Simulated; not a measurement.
The dubnium ion Db2+ inside a hard spherical wall (all orbitals vanish at R), configuration held at [Rn] 5f14 6d2 7s1 and not refilled when levels cross. Method: scalar-relativistic Kohn-Sham, r2SCAN, spin-polarised, spherical densities, finite nucleus; open shells are filled with parallel spins first (spin-orbit coupling, left out, can overturn this in heavy ions); meta-GGA in the generalised Kohn-Sham scheme; Fermi nuclear charge, rms radius 5.96 fm (estimated from 0.836 A^(1/3) + 0.57 fm); computed with a radial shooting solver on a logarithmic mesh with Libxc functionals. Eigenvalues in eV for spin up, with the zero of energy where the potential of the charges vanishes at infinity; a dash marks a level that is unbound or too diffuse for the functional's potential to be trusted. A positive occupied level is held by the wall or, in an anion where self-interaction has pushed it up, behind a barrier. The pressure on the wall is -dE/dV.

R (bohr)  E (hartree)  kinetic (hartree)    e(6p)    e(5f)    e(7s)    e(6d)  e(7p, empty)  e(7d, empty)  pressure (GPa)
free      -39452.3195          49660.973  -55.862  -41.620  -21.793  -19.589       -12.881             -               0
20        -39452.3195          49660.973  -55.862  -41.620  -21.793  -19.589       -12.881             -        < 0.0001
12        -39452.3195          49660.973  -55.862  -41.620  -21.793  -19.589       -12.881        -5.645        < 0.0001
10        -39452.3195          49660.973  -55.862  -41.620  -21.792  -19.589       -12.878        -5.388        < 0.0001
8         -39452.3194          49660.975  -55.855  -41.613  -21.787  -19.583       -12.819        -4.382         0.00928
6         -39452.3131          49661.045  -55.672  -41.414  -21.582  -19.414       -11.965        -0.221           0.780
5         -39452.2802          49661.310  -55.109  -40.784  -20.732  -18.825        -9.633         6.127            6.53
4         -39452.0954          49662.436  -53.399  -38.800  -16.893  -16.591        -1.579        21.995            57.3
3.5       -39451.7741          49664.170  -51.466  -36.527  -11.228  -13.592         8.571        38.620             190
3         -39450.9019          49668.649  -47.475  -31.998    1.740   -7.023        29.243        68.687             737
2.5       -39448.1787          49681.859  -37.564  -21.852   33.843    8.899        74.822        128.57            3530

Timing: 11 timed runs behind this took 0.3 to 0.35 s of wall time each (median 0.34 s), on one thread (processor not recorded).
